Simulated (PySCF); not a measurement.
**Computed properties of Al(H)(Me)2(NH3) (C₂H₁₀AlN), SMILES N.[CH3][AlH][CH3] (of its parts, which are bonded in the computed structure), neutral, multiplicity 1**

Al(H)(Me)2(NH3) (C2H10AlN), SMILES N.[CH3][AlH][CH3] (of its parts, which are bonded in the computed structure), neutral, multiplicity 1. Geometry optimised at B3LYP-D3(BJ)/def2-SVP. The structure was generated by enumeration; whether it is a known compound was not checked. The values are those of a single conformer. All values are computed for the isolated molecule unless a solvent is named; none is compared with measurement here.

**Structure.** The optimised structure has Cs symmetry. All 36 harmonic modes at B3LYP-D3(BJ)/def2-SVP (PySCF) are real, so it is a minimum.

**Vibrations.** The strongest infrared lines (harmonic, unscaled, degenerate partners summed) lie at 779 cm⁻¹ (317 km/mol, H 70 %, Al 19 %, C 9 %), 1831 cm⁻¹ (296 km/mol, H 97 %), 747 cm⁻¹ (207 km/mol, H 69 %, Al 15 %, C 12 %). The softest mode is at 101 cm⁻¹ and the zero-point energy is 72.6 kcal/mol.

**Electronic structure.** B3LYP/def2-TZVP (PySCF) places the frontier levels at -6.69 and -0.51 eV, a gap of 6.18 eV, and gives a dipole moment of 5.08 D and a mean polarisability of 64.7 bohr³. PBE/def2-TZVP (PySCF) at the same geometry gives -5.64 and -0.97 eV, so its gap is 1.51 eV narrower. An orbital gap is neither the optical nor the fundamental gap.

**Excitations.** TDA-ωB97X/def2-SVPD (PySCF) has S1 at 6.77 eV (183 nm, f = 0.032, weak); the most intense of the 10 singlets computed lies at 8.60 eV (f = 0.26). T1 (TDA) is at 6.65 eV, 0.12 eV under S1. TDA-PBE/def2-SVPD (PySCF) puts S1 at 4.55 eV. No vertical singlet excitation falls in the visible range (under 3.1 eV).

**NMR.** GIAO shifts at B3LYP/pcSseg-1 (PySCF) (non-relativistic, atoms alike by connectivity averaged): ¹³C at -9.3 ppm against TMS; ¹H from -0.5 to 4.3 ppm against TMS.
